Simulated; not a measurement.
Reactions of CH₆BNTe, SMILES `NCB[TeH]`.

Calculated with an electronic-structure code (gas phase, PBE0-D4/def2-TZVP geometries, no zero-point term in ΔE). CCSD(T)/CBS adds triple-zeta CCSD(T) − MP2 to the extrapolated MP2 energy (def2 sets, frozen cores). This one scheme is used for every species, atoms too. Functionals use def2-TZVPP. Open shells (•) are unrestricted, without spin–orbit coupling. Spin–orbit coupling would lower the free atoms: a little for B, C; strongly for Te. def2 core potentials past Kr. For Br, In, Se, Te outer-core shells are correlated without core-valence functions, so the limit isn't a true one: a few kJ/mol of doubt a bond, and 10 to 20 or more in all where bonds break to atoms. Scalar relativity is left out up to krypton. Each species was taken in one conformer, which may not be the lowest.

```json
{"reaction": "`NCB[TeH]` + H₂O → `NCBO` + H₂Te", "CCSD(T)/CBS(def2) (kJ/mol)": "-77"}
{"reaction": "`NCB[TeH]` + H₂O → `OB[TeH]` + CH₃NH₂", "CCSD(T)/CBS(def2) (kJ/mol)": "?"}
{"reaction": "`NCB[TeH]` + CH₃SH → `CSB[TeH]` + CH₃NH₂", "CCSD(T)/CBS(def2) (kJ/mol)": "?"}
{"reaction": "`NCB[TeH]` + H₂ → `B[TeH]` + CH₃NH₂", "CCSD(T)/CBS(def2) (kJ/mol)": "-21"}
{"reaction": "`NCB[TeH]` + HBr → `NCBBr` + H₂Te", "CCSD(T)/CBS(def2) (kJ/mol)": "-20"}
{"reaction": "`NCB[TeH]` + `PS` → `NCSP` + `B[TeH]`", "CCSD(T)/CBS(def2) (kJ/mol)": "24"}
{"reaction": "`NCB[TeH]` + CH₃OH → `COBCN` + H₂Te", "CCSD(T)/CBS(def2) (kJ/mol)": "-70"}
{"reaction": "`NCB[TeH]` + `OC=[Se]` → `NCOC=[Se]` + `B[TeH]`", "CCSD(T)/CBS(def2) (kJ/mol)": "14"}
{"reaction": "`NCB[TeH]` → B• + C• + 6 H• + N• + Te•", "CCSD(T)/CBS(def2) (kJ/mol)": "?"}
{"reaction": "`NCB[TeH]` + `[InH3]` → `[InH2][BH][TeH]` + CH₃NH₂", "CCSD(T)/CBS(def2) (kJ/mol)": "-16"}
```

Q: Fill in the missing values. (Estimate.)

A: The calculation gave: `NCB[TeH]` + H₂O → `OB[TeH]` + CH₃NH₂: -112.6 kJ/mol; `NCB[TeH]` + CH₃SH → `CSB[TeH]` + CH₃NH₂: -89.5 kJ/mol; `NCB[TeH]` → B• + C• + 6 H• + N• + Te•: +3351.5 kJ/mol.

Largest T1 diagnostic: 0.017, for `OC=[Se]`.

Wall-clock times of runs on species here (2 to 13 atoms): PBE0-D4/def2-TZVPP single point (20 runs), 0.05 to 6.5 s each on 2 to 4 threads; CCSD(T)/def2-TZVPP single point (20 runs), 0.1 s to 3.7 min each on 2 to 4 threads, plus one NVIDIA H100 GPU for one of the runs; PBE0-D4/def2-TZVP relaxation (20 runs), 0.15 to 80 s each on 2 to 4 threads; PBE0-D4/def2-TZVP vibrational analysis (15 runs), 0.15 s to 3.3 min each on 2 to 4 threads. They ran on various AMD EPYC, Arm Neoverse and Intel Xeon processors (where recorded). Some hosts and some GPUs were shared, so the times are rough. The program was a development build.
